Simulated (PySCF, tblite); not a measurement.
Isomers of C4H12OSSi2, one GFN2-xTB conformer each. Single-point energies are computed at PBE0/pcSseg-1 (PySCF, gas phase, no added dispersion term), electronic only.

```json
{"SMILES": "[SiH3]SCO[SiH]1CCC1", "GFN2-xTB relative energy (kcal/mol)": "0.0"}
{"SMILES": "C[C@@H](S[SiH3])C(=O)C[SiH3]", "GFN2-xTB relative energy (kcal/mol)": "13.4"}
```

Conformers: `[SiH3:1][S:2][CH2:3][O:4][SiH:5]1[CH2:6][CH2:7][CH2:8]1` with Si1–S2–C3–O4 -54°, S2–C3–O4–Si5 -66°, C3–O4–Si5–C6 -94°, O4–Si5–C6–C7 -119°, Si5–C6–C7–C8 16°, C6–C7–C8–Si5 -16°, O4–Si5–C8–C7 130°; `[CH3:1][C@@H:2]([S:3][SiH3:4])[C:5](=[O:6])[CH2:7][SiH3:8]` with C1–C2–S3–Si4 77°, C1–C2–C5–O6 -67°, C2–C5–C7–Si8 -91°.

Problem. What does PBE0/pcSseg-1 give for the same structures?

Solution. 
| SMILES | PBE0/pcSseg-1 E (Eh) | PBE0/pcSseg-1 (kcal/mol) | GFN2-xTB (kcal/mol) | point group |
| --- | --- | --- | --- | --- |
| [SiH3]SCO[SiH]1CCC1 | -1211.34728 | 0.0 | 0.0 | C1 |
| C[C@@H](S[SiH3])C(=O)C[SiH3] | -1211.33033 | 10.6 | 13.4 | C1 |

Both levels put the same isomer lowest. As drawn, the lower has a four-membered ring and an Si–O bond, which the higher lacks; the higher has a C=O bond, which the lower lacks.

Problem. Which frontier levels, dipoles and rotational constants go with these structures?

Solution. 
```
                      SMILES  HOMO (eV, PBE0/pcSseg-1)  LUMO (eV)  dipole (D)       A, B, C (MHz)
         [SiH3]SCO[SiH]1CCC1                     -7.09       0.17        0.79  2691, 594.3, 533.0
C[C@@H](S[SiH3])C(=O)C[SiH3]                     -6.80      -1.31        3.81  2297, 657.9, 600.6
```

Problem. What happens when harmonic zero-point energies from GFN2-xTB frequencies are added?

Solution. 
```tsv
SMILES	ZPE (kcal/mol)	electronic (kcal/mol)	with ZPE (kcal/mol)
[SiH3]SCO[SiH]1CCC1	93.3	0.0	0.0
C[C@@H](S[SiH3])C(=O)C[SiH3]	89.3	10.6	6.7
```

The zero-point energies span 4.0 kcal/mol. The order is unchanged.

Wall time of the runs with 20 atoms in the input: PBE0/pcSseg-1 NMR shielding in PySCF (2 runs), 31 to 60 s each. They ran on one thread of Intel Xeon 6975P-C or Intel Xeon Platinum 8259CL. Each time covers all that its run computed. The hosts were shared with other jobs.
